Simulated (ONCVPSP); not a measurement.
## uranium (U), ONCV: configuration errors across variants

uranium (U), optimised norm-conserving Vanderbilt (ONCV), made with ONCVPSP 4.0.1 (PBE, scalar-relativistic). Core [Xe] 4f14 5d10, reference 5f3 6s2 6p6 (charge +3). Waves: 6s: rc 2.30 bohr, ncon 4, nbas 8, qcut 5.3 1/bohr, 2 projectors, debl 2.1 Ha; 6p: rc 2.00 bohr, ncon 4, nbas 7, qcut 3.9 1/bohr, 2 projectors, debl 0.6 Ha; d scattering state at 0.07 Ha: rc 1.80 bohr, ncon 3, nbas 8, qcut 6 1/bohr, 2 projectors, debl 3 Ha; 5f: rc 2.00 bohr, ncon 3, nbas 7, qcut 7 1/bohr, 2 projectors, debl 3.3 Ha. Local part: polynomial inside 1.70 bohr (lpopt 3, dvloc0 -1 Ha). Core correction: none.

In the s channel the program set the typed energies aside and used -2.590, 0.050 Ha. In the p channel the program set the typed energies aside and used -1.672, 0.250 Ha. In the d channel the program set the typed energies aside and used 0.050, 3.050 Ha.

All-electron excitation energies from the reference (eV): (1) 5f3 6s2 6p6 6d1 7s1 -30.194; (2) 5f3 6s2 6p6 6d1 -18.146; (3) 5f3 6s2 6p6 6d1 7p1 -26.195.

1 further variants failed, have other tests or another functional or relativity, and are left out.

A true bound ghost makes a file unfit for plane-wave use even where its test errors are small: the radial tests pick states by their node count and pass the ghost by.

Errors AE − PS in meV (a dash: test not solved or not reliable):

| change | (1) | (2) | (3) | bound ghosts | GHOST(+) flags above zero |
| --- | --- | --- | --- | --- | --- |
| base | +70 | +59 | +63 | none | s |
| all radii scaled by about 0.90 (s 2.06, p 1.80, d 1.62, f 1.80 bohr); local potential polynomial inside 1.52 bohr (lpopt 3, dvloc0 -1 Ha) | +81 | +75 | +77 | none | s, d |
| p: nproj 3 | +70 | +59 | +63 | none | s, p |
| f: rc 1.8, qcut 7.8, nproj 0; local potential the f channel | +67 | +60 | +62 | p | s, p, d |
| s: qcut 5.6 | +69 | +59 | +63 | none | s |

**Question.** Give the same row for: local potential polynomial inside 1.70 bohr (lpopt 3, dvloc0 -2.5 Ha).

**Answer.** +72, +61, +64; bound ghosts: none; GHOST(+) flags above zero: s, p, d.

Cost: 6 timed runs behind this took 5.7 to 6.7 s of wall time each (median 6.2 s), on one thread (processor not recorded).
